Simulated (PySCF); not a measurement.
NICS in one family of compounds.

Definitions: NICS(0) = −σiso at the ring centroid; NICS(1) = −σiso and NICS(1)zz = −σzz at ±1 Å along the ring normal z. Level: GIAO PBE0/pcSseg-1 (PySCF, non-relativistic, gas phase) on the GFN2-xTB geometries, one conformer each. Atom numbers follow the mapped SMILES.

Question: Order these rings by mean NICS(1)zz, lowest (most negative) first (ppm).
A. ring N4–C5–C7–N8–C9 in `[CH3:1][NH:2][SiH2:3][n:4]1[c:5]([F:6])[cH:7][n:8][c:9]1[CH3:10]`
B. ring N4–C5–N6–C7–C8 in `[CH3:1][NH:2][SiH2:3][n:4]1[cH:5][n:6][cH:7][c:8]1[F:9]`
C. ring N4–C5–N6–C7–C8 in `[CH3:1][NH:2][SiH2:3][n:4]1[cH:5][n:6][cH:7][c:8]1[CH2:9][F:10]`

Answer: C (-29.1), B (-26.5), A (-24.4).

| SMILES | ring | NICS(0) | NICS(1) | NICS(1)zz | HOMA | rms pucker (Å) | ring atoms with four or more neighbours |
| --- | --- | --- | --- | --- | --- | --- | --- |
| CN[SiH2]n1cncc1CF | 5-membered ring with 2 N; formal bonds all aromatic | -11.5 | -10.9 | -29.1 | 0.89 | 0.00 | 0 |
| CN[SiH2]n1cncc1F | 5-membered ring with 2 N; formal bonds all aromatic | -12.8 | -10.0 | -26.5 | 0.88 | 0.00 | 0 |
| CN[SiH2]n1c(F)cnc1C | 5-membered ring with 2 N; formal bonds all aromatic | -12.2 | -9.6 | -24.4 | 0.86 | 0.00 | 0 |

NICS(0) gives another order. The isotropic NICS(1) gives the same order. HOMA uses Krygowski's 1993 parameters. NICS(1) and NICS(1)zz are means over the two faces.

Time and hardware: 3 timed runs behind this (PBE0/pcSseg-1 NMR shielding; inputs of 17 to 20 atoms) needed 33 to 58 s of wall time each, on one thread of Arm Neoverse V1. The hosts were shared, so the times are rough.
